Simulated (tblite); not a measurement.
Species: C3H5N2PS.
Z-matrix (Å and degrees, GFN2-xTB geometry), rows numbered from 1:
```
C 
S   1  1.8107
C   2  1.7447  1   99.42
N   3  1.3502  2  118.50  1  -179.88
N   4  1.3220  3  116.69  2   179.96
C   5  1.3034  4  110.06  3    -0.04
P   3  1.7443  2  130.15  1     0.05
H   1  1.0854  2  106.85  3   179.70
H   1  1.0869  2  109.19  3   -60.70
H   1  1.0867  2  109.00  3    60.19
H   4  1.0105  3  124.19  2    -0.12
H   6  1.0753  5  118.77  4  -179.93
```

Calculated harmonic vibrations of the isolated species, GFN2-xTB (tblite), most abundant isotopes, no scaling. Against measured fundamentals such values can be off by several per cent, at times by over 20. One conformer, not necessarily the lowest.

Harmonic wavenumbers (cm⁻¹): 59.5, 151.9, 162.3, 205.7, 297.8, 415.9, 451.5, 538.6, 610.6, 668.2, 736.7, 752.7, 804.7, 880.6, 950.1, 953.4, 1058.8, 1110.5, 1187.2, 1234.4, 1315.9, 1368.2, 1432.3, 1432.8, 1460.7, 3020.9, 3025.3, 3058.4, 3125.6, 3409.7.

A = 3954, B = 1427, C = 1056 MHz; mass 131.991 u (most abundant isotopes); point group Cs, symmetry number 1.

**Question.** What is the zero-point energy?

**Answer.** Half the sum of the wavenumbers: 17940 cm⁻¹ = 214.61 kJ/mol.

**Question.** Give the ideal-gas entropy at 500 K and 1 bar in the rigid-rotor, harmonic-oscillator model (classical rotation).

**Answer.** Translation 180.50, rotation 125.19, vibration 129.65: S = 435.3 J/(mol K).

**Question.** And Cp and H(500 K) − H(0)?

**Answer.** Cp = 166.31 J/(mol K), of which vibrations give 133.05 (their classical limit is 30 R = 249.4); H(500 K) − H(0) = 51.07 kJ/mol without the zero-point energy, 34.44 from vibrations.

**Question.** What must be added to the electronic energy to get the Gibbs energy at 500 K and 1 bar?

**Answer.** ZPE + [H(500 K) − H(0)] − T·S = 214.61 + 51.07 − 217.67 = 48.01 kJ/mol.

**Question.** Blend soft modes into free rotors: weight 1/[1 + (100 cm⁻¹/ν̃)⁴] for the oscillator and the rest for a rotor with moment μB/(μ + B), μ = h/(8π²ν), B = 10⁻⁴⁴ kg m². What vibrational entropy results?

**Answer.** 122.78 J/(mol K) in place of 129.65, which changes −T·S at 500 K by +3.43 kJ/mol.

Hindered rotation and anharmonicity are outside this model. Other conformers, if any are populated, would add a mixing term that is left out.
